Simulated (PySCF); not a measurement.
pent-4-yn-2-one (C5H6O), SMILES C#CCC(C)=O.

Geometry optimised at r2SCAN-D4/def2-SVP. Other conformers were not sampled.

Two levels are set side by side: PBE/def2-TZVP (PySCF) and PBE0/def2-TZVP (PySCF). Same geometry, gas phase. Differences are taken from unrounded values.

| quantity | PBE0 |
|---|---|
| orbital gap (eV) | 6.65 |
| highest occupied level (eV) | -7.32 |
| lowest empty level (eV) | -0.67 |
| dipole moment (D) | 2.41 |
| mean polarisability (bohr³) | 59.2 |

Question: What does PBE give, and how far is it from PBE0? (The exact figures need the calculation; the answer reports its results.)

Answer: 
| quantity | PBE | PBE minus PBE0 |
|---|---|---|
| orbital gap (eV) | 3.99 | -2.66 |
| highest occupied level (eV) | -5.84 | 1.48 |
| lowest empty level (eV) | -1.85 | -1.18 |
| dipole moment (D) | 2.21 | -0.20 |
| mean polarisability (bohr³) | 61.4 | 2.3 |

Without exact exchange PBE keeps part of each electron's self-repulsion, which lifts occupied levels and narrows the gap. PBE's more diffuse valence density responds more strongly to a field. Differences between two approximate levels are no errors against the true value.

Rough cost on one machine, each run with all the roots and properties that it gave: PBE0 against PBE within a factor of 2.
